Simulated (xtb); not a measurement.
Relaxation of [Ti(OH)4]+ (intended: bonds 4 H–O, 4 O–Ti; bond O4-H5 stretched by 1.4 A). Method: GFN2-xTB in xtb.

```bash
xtb start.xyz --gfn 2 --chrg 1 --uhf 1 --ohess vtight --cycles 600 --iterations 500
```

```xyz
9

Ti     0.164752    -0.116998    -0.155000
O      0.041266     0.138926    -1.854618
H     -0.231712     0.776480    -2.516513
O      0.515603     1.345481     0.694132
H     -0.891864     2.685034     2.036937
O     -1.365110    -0.685629     0.452178
H     -1.704330    -1.574668     0.307284
O      1.367449    -1.320383     0.210367
H      2.104078    -1.248269     0.825343
```

Output:

```
   -------------------------------------------------
          |                Calculation Setup                |
           -------------------------------------------------

          program call               : xtb start.xyz --gfn 2 --chrg 1 --uhf 1 --ohess vtight --cycles 600 --iterations 500
          coordinate file            : start.xyz


molecular fragmentation (1/2 indicates fragments):
111121111
# atoms in fragment 1/2:     8     1
 fragment masses (1/2) :      114.89        1.01
CMA distance (Bohr)    :   7.026
constraining FC (au)   :  0.0500

           -------------------------------------------------
          |                 G F N 2 - x T B                 |
           -------------------------------------------------

        Reference                      10.1021/acs.jctc.8b01176
      * Hamiltonian:
        H0-scaling (s, p, d)           1.850000    2.230000    2.230000
        zeta-weighting                 0.500000
      * Dispersion:
        s8                             2.700000
        a1                             0.520000
        a2                             5.000000
        s9                             5.000000
      * Repulsion:
        kExp                           1.500000    1.000000
        rExp                           1.000000
      * Coulomb:
        alpha                          2.000000
        third order                    shell-resolved
        anisotropic                    true
        a3                             3.000000
        a5                             4.000000
        cn-shift                       1.200000
        cn-exp                         4.000000
        max-rad                        5.000000


          ...................................................
          :                      SETUP                      :
          :.................................................:
          :  # basis functions                  30          :
          :  # atomic orbitals                  29          :
          :  # shells                           15          :
          :  # electrons                        31          :
          :  max. iterations                   500          :
          :  Hamiltonian                  GFN2-xTB          :
          :  restarted?                      false          :
          :  GBSA solvation                  false          :
          :  PC potential                    false          :
          :  electronic temp.          300.0000000     K    :
          :  accuracy                    1.0000000          :
          :  -> integral cutoff          0.2500000E+02      :
          :  -> integral neglect         0.1000000E-07      :
          :  -> SCF convergence          0.1000000E-05 Eh   :
          :  -> wf. convergence          0.1000000E-03 e    :
          :  Broyden damping             0.4000000          :
          :  net charge                          1          :
          :  unpaired electrons                  1          :
          ...................................................

 iter      E             dE          RMSdq      gap      omega  full diag
   1    -19.2118100 -0.192118E+02  0.708E+00    3.22       0.0  T
   2    -18.8498116  0.361998E+00  0.924E+00    0.21       1.0  T
   3    -19.2369162 -0.387105E+00  0.528E+00    1.33       1.0  T
   4    -19.3642564 -0.127340E+00  0.369E+00    0.80       1.0  T
   5    -19.3233383  0.409181E-01  0.345E+00    0.61       1.0  T
   6    -19.3480383 -0.246999E-01  0.262E+00    0.10       1.0  T
   7    -19.4379975 -0.899592E-01  0.892E-01    0.87       1.0  T
   8    -19.4358953  0.210217E-02  0.101E+00    0.71       1.0  T
   9    -19.4378822 -0.198687E-02  0.828E-01    0.72       1.0  T
  10    -19.4372930  0.589127E-03  0.770E-01    0.76       1.0  T
  11    -19.4428215 -0.552841E-02  0.394E-01    0.70       1.0  T
  12    -19.4426847  0.136794E-03  0.380E-01    0.69       1.0  T
  13    -19.4441514 -0.146677E-02  0.163E-01    0.70       1.0  T
  14    -19.4443569 -0.205457E-03  0.107E-01    0.70       1.0  T
  15    -19.4444265 -0.696375E-04  0.590E-02    0.71       1.0  T
  16    -19.4444372 -0.106449E-04  0.349E-02    0.70       1.0  T
  17    -19.4444448 -0.762887E-05  0.186E-02    0.70       1.8  T
  18    -19.4444486 -0.381134E-05  0.335E-03    0.70      10.0  T
  19    -19.4444487 -0.711906E-07  0.233E-03    0.70      14.3  T
  20    -19.4444487 -0.616321E-07  0.771E-04    0.70      43.3  T
  21    -19.4444487  0.936801E-09  0.740E-04    0.70      45.0  T

   *** convergence criteria satisfied after 21 iterations ***

         #    Occupation            Energy/Eh            Energy/eV
      -------------------------------------------------------------
         1        2.0000           -0.9379034             -25.5217
       ...           ...                  ...                  ...
        10        2.0000           -0.6633236             -18.0500
        11        2.0000           -0.6570698             -17.8798
[...]
                             8 O    1.038
     2   8 O    2.002 --     1 Ti   1.038     3 H    0.796
     3   1 H    0.839 --     2 O    0.796
     4   8 O    2.002 --     1 Ti   1.038     5 H    0.796
     5   1 H    0.839 --     4 O    0.796
     6   8 O    2.002 --     1 Ti   1.038     7 H    0.796
     7   1 H    0.839 --     6 O    0.796
     8   8 O    2.002 --     1 Ti   1.038     9 H    0.796
     9   1 H    0.839 --     8 O    0.796
 ---------------------------------------------------------------------------

Topologies differ in total number of bonds
Writing topology from bond orders to xtbtopo.mol

molecular dipole:
                 x           y           z       tot (Debye)
 q only:        0.000      -0.000      -0.000
   full:       -0.000       0.000      -0.000       0.001
molecular quadrupole (traceless):
                xx          xy          yy          xz          yz          zz
 q only:        0.005      -0.001      -0.008      -0.000       0.007       0.003
  q+dip:        0.006      -0.001      -0.010      -0.000       0.008       0.003
   full:        0.007      -0.001      -0.009      -0.000       0.008       0.003

           -------------------------------------------------
          |                Geometry Summary                 |
           -------------------------------------------------

      molecular mass/u    :      115.8961276
   center of mass at/Å    :       -0.0000007       0.0000589       0.0000272
  moments of inertia/u·Å² :        0.1454270E+03   0.1454443E+03   0.1454846E+03
rotational constants/cm⁻¹ :        0.1159182E+00   0.1159044E+00   0.1158723E+00

 * 8 selected distances

     #   Z          #   Z                                           value/Å
Molecule has the following symmetry elements: 4*(C3) 3*(C2) 3*(S4) 6*(sigma)
It seems to be the Td point group
     1  22 Ti       2   8 O                                       1.7189429
     2   8 O        3   1 H                                       0.9654166
     1  22 Ti       4   8 O                                       1.7190601
     4   8 O        5   1 H                                       0.9654253
     1  22 Ti       6   8 O                                       1.7190940
     6   8 O        7   1 H                                       0.9654210
     1  22 Ti       8   8 O                                       1.7191368 (max)
     8   8 O        9   1 H                                       0.9654122 (min)

 * 2 distinct bonds (by element types)

   Z      Z             #   av. dist./Å        max./Å        min./Å
   1 H    8 O           4     0.9654188     0.9654253     0.9654122
   8 O   22 Ti          4     1.7190585     1.7191368     1.7189429

           -------------------------------------------------
          |               Frequency Printout                |
           -------------------------------------------------
 projected vibrational frequencies (cm⁻¹)
eigval :       -0.00    -0.00    -0.00    -0.00     0.00     0.00
eigval :      128.68   128.75   150.76   150.89   150.98   315.36
eigval :      315.54   315.81   342.69   343.12   362.94   363.16
eigval :      363.34   569.61   579.48   579.57   579.76  3511.97
eigval :     3512.11  3512.18  3528.07
 reduced masses (amu)
   1: 23.39   2: 19.43   3: 22.35   4: 22.74   5: 22.12   6: 17.89   7: 12.55   8: 12.55
   9: 18.36  10: 18.36  11: 18.36  12:  3.00  13:  3.00  14:  3.00  15:  4.46  16:  4.46
  17:  8.58  18:  8.58  19:  8.58  20: 15.10  21: 24.39  22: 24.39  23: 24.39  24:  1.91
  25:  1.91  26:  1.91  27:  1.91
 IR intensities (km·mol⁻¹)
   1:  5.33   2:  3.28   3:  5.11   4:  5.23   5:  4.67   6:  2.11   7:  0.00   8:  0.00
   9: 14.42  10: 13.49  11: 13.53  12:  0.22  13:  0.10  14:  0.01  15:  0.00  16:  0.02
  17:450.76  18:456.45  19:463.94  20:  0.01  21: 12.69  22: 12.94  23: 12.10  24:509.02
  25:505.82  26:494.31  27:  0.00
 Raman intensities (Ä⁴*amu⁻¹)
   1:  0.00   2:  0.00   3:  0.00   4:  0.00   5:  0.00   6:  0.00   7:  0.00   8:  0.00
   9:  0.00  10:  0.00  11:  0.00  12:  0.00  13:  0.00  14:  0.00  15:  0.00  16:  0.00
  17:  0.00  18:  0.00  19:  0.00  20:  0.00  21:  0.00  22:  0.00  23:  0.00  24:  0.00
  25:  0.00  26:  0.00  27:  0.00
 output can be read by thermo (or use thermo option).
 writing <g98.out> molden fake output.
 recommended (thermochemical) frequency scaling factor: 1.0
           -------------------------------------------------
          |             Thermodynamic Functions             |
           -------------------------------------------------

td  symmetry found (for desy threshold:  0.10E+00) used in thermo

          ...................................................
          :                      SETUP                      :
          :.................................................:
          :  # frequencies                          21      :
          :  # imaginary freq.                       0      :
          :  linear?                             false      :
          :  only rotor calc.                    false      :
          :  symmetry                               td      :
          :  rotational number                      12      :
          :  scaling factor                  1.0000000      :
          :  rotor cutoff                   50.0000000 cm⁻¹ :
          :  imag. cutoff                  -20.0000000 cm⁻¹ :
          :.................................................:

    mode    ω/cm⁻¹     T·S(HO)/kcal·mol⁻¹    T·S(FR)/kcal·mol⁻¹   T·S(vib)
   ------------------------------------------------------------------------
       1    128.68    -0.88420 ( 97.77%)    -0.77624 (  2.23%)    -0.88180
       2    128.75    -0.88392 ( 97.78%)    -0.77609 (  2.22%)    -0.88152
       3    150.76    -0.79384 ( 98.80%)    -0.72936 (  1.20%)    -0.79307
       4    150.89    -0.79339 ( 98.81%)    -0.72912 (  1.19%)    -0.79262
       5    150.98    -0.79302 ( 98.81%)    -0.72893 (  1.19%)    -0.79226
   ------------------------------------------------------------------------

   temp. (K)  partition function   enthalpy   heat capacity  entropy
                                   cal/mol     cal/K/mol   cal/K/mol   J/K/mol
 298.15  VIB   247.                 4368.976     26.557     25.577
         ROT  0.112E+05              888.752      2.981     21.504
         INT  0.275E+07             5257.728     29.538     47.081
         TR   0.121E+28             1481.254      4.968     40.140
         TOT                        6738.9818    34.5064    87.2205   364.9306

       T/K    H(0)-H(T)+PV         H(T)/Eh          T*S/Eh         G(T)/Eh
   ------------------------------------------------------------------------
    298.15    0.107393E-01    0.558579E-01    0.414413E-01    0.144166E-01
   ------------------------------------------------------------------------

         :::::::::::::::::::::::::::::::::::::::::::::::::::::
         ::                  THERMODYNAMIC                  ::
         :::::::::::::::::::::::::::::::::::::::::::::::::::::
         :: total free energy         -19.515236228188 Eh   ::
         ::.................................................::
         :: total energy              -19.529652852095 Eh   ::
         :: zero point energy           0.045118650600 Eh   ::
         :: G(RRHO) w/o ZPVE           -0.030702026692 Eh   ::
         :: G(RRHO) contrib.            0.014416623907 Eh   ::
         :::::::::::::::::::::::::::::::::::::::::::::::::::::

optimized geometry written to: xtbopt.xyz


           -------------------------------------------------
          | TOTAL ENERGY              -19.529652852095 Eh   |
          | TOTAL ENTHALPY            -19.473794950406 Eh   |
          | TOTAL FREE ENERGY         -19.515236228188 Eh   |
          | GRADIENT NORM               0.000065466302 Eh/α |
          | HOMO-LUMO GAP               5.866341340714 eV   |
           -------------------------------------------------
```

Outcome: the intended bonds are there; minimum at this level, in Td. The 300 K electronic temperature lets the hole spread evenly over degenerate oxygen lone-pair orbitals; with whole occupations a Jahn–Teller distortion would be expected. The multiplicity was held at 2; other spin states were not compared, and one may lie lower. This xTB method has no spin polarisation; the multiplicity only sets the occupations. Bonds are judged by distance (1.2 times the sum of covalent radii, 1.32 for bridging hydrogen, 1.5 where pieces are held stiffly; atoms across a flat four-ring of two O, N, S or halogen bridges, and doubly bridged s-block atoms, are not joined).
